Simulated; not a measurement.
Results of a calculation; reference values are marked as such.
Species: the caesium ion Cs2+. Configuration: [Kr] 4d9 5s2 5p5 5d1 (not the ground configuration). Level of theory: scalar-relativistic Kohn-Sham, PBEsol, spin-polarised, spherical densities, point nucleus; open shells are filled with parallel spins first (spin-orbit coupling, left out, can overturn this in heavy ions) (a radial shooting solver on a logarithmic mesh with Libxc functionals).

Normalised radial functions P(r) = r R(r), r in bohr:

r	5s up	5d up
0.000913	0.0279	0.0000
0.001228	0.0359	0.0000
0.001637	0.0456	0.0000
0.002201	0.0579	0.0000
0.002936	0.0720	0.0000
0.003947	0.0887	0.0001
0.005265	0.1061	0.0001
0.007078	0.1235	0.0003
0.009441	0.1365	0.0006
0.01269	0.1403	0.0014
0.01693	0.1273	0.0029
0.02276	0.0880	0.0063
0.03036	0.0189	0.0128
0.04081	-0.0791	0.0256
0.05487	-0.1789	0.0482
0.07319	-0.2276	0.0831
0.0984	-0.1666	0.1313
0.1312	0.0202	0.1785
0.1764	0.2538	0.1985
0.2353	0.3287	0.1511
0.3164	0.0948	0.0116
0.422	-0.3116	-0.1751
0.5674	-0.4962	-0.3063
0.7567	-0.1594	-0.2553
1.017	0.4903	0.0027
1.357	0.8977	0.3435
1.824	0.8213	0.6133
2.453	0.4537	0.6716
3.272	0.1550	0.5231
4.399	0.0283	0.2865
5.867	0.0026	0.1078
7.887	0.0001	0.0228

5s up: eigenvalue -47.674 eV, 4 radial nodes at r = 0.0323, 0.128, 0.339, 0.817 bohr, <r> = 1.65 bohr, 90 % of the charge inside 2.36 bohr. 5d up: eigenvalue -14.610 eV, 2 radial nodes at r = 0.322, 1.01 bohr, <r> = 2.69 bohr, 90 % of the charge inside 4.03 bohr.

The calculation behind this took 0.3 s of wall time on one thread of Arm Neoverse N1. The host was shared, so the time is rough.
